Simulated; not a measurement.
**Two structures, one formula**

The two ends of one reaction step of CH5GaO2, singlet (PBE0-D4/def2-TZVP).

A:

Ga1  (-0.688, -0.650, 0.865)
O2  (0.129, 0.614, -0.088)
C3  (0.911, 0.355, -1.225)
O4  (-1.597, -0.001, 2.246)
H5  (-1.535, 0.956, 2.309)
H6  (-0.620, -2.159, 0.532)
H7  (0.497, 0.882, -2.092)
H8  (1.933, 0.715, -1.067)
H9  (0.969, -0.713, -1.480)
(Å)

B:

Ga1  (-0.779, -1.099, 1.400)
O2  (-0.515, 0.207, -0.302)
C3  (0.666, 0.514, -1.030)
O4  (-1.000, 0.332, 2.238)
H5  (-0.661, 0.838, 0.451)
H6  (-0.617, -2.547, 0.933)
H7  (0.528, 1.436, -1.598)
H8  (1.529, 0.623, -0.366)
H9  (0.849, -0.304, -1.726)
(Å)

Program: an electronic-structure code. Basis: def2-TZVPP. Cores are frozen in the correlated methods. Filled d shells of the heavier atoms are correlated. The def2 sets are not built for correlating such inner shells, so the correlated values are less sure here. B3LYP uses VWN-RPA correlation.

(1) Which structure is lower at CCSD(T), and by how much? (Judge from chemistry; the value comes from the calculation.)

T1 diagnostic: at most 0.021.

## Answers

(1) The calculation gives: A, by 44.16 kcal/mol (electronic energy, against the other). By their contacts, A is CH₅GaO₂ ([CH3][O][GaH][OH]) and B is CH₅GaO₂ ([CH3][OH][GaH][O]).

All methods give the same order:

```
      method  E(B) − E(A) (kcal/mol)
       SPW92                   37.72
      PBE-D4                   37.38
     BLYP-D4                   36.93
   r2SCAN-D4                   42.11
      B97M-V                   42.98
     PBE0-D4                   43.98
    B3LYP-D4                   42.41
  r2SCAN0-D4                   46.85
    BHLYP-D4                   49.53
CAM-B3LYP-D4                   45.04
     wB97X-V                   46.14
     wB97M-V                   44.80
      B2PLYP                   41.89
    PBE-QIDH                   46.05
  RPA on PBE                   41.74
          HF                   58.77
         MP2                   42.27
        CCSD                   47.43
     CCSD(T)                   44.16
```

Labels in which every atom is bracketed show which atoms are joined, not bond orders.

For scale, one of the runs: CCSD(T)/def2-TZVPP, 211 basis functions (an equivalent command: `dft run in.yaml --threads 4`). Hardware: 4 CPU threads, shared host. Wall time 29 s; peak host memory 3.4 GiB.
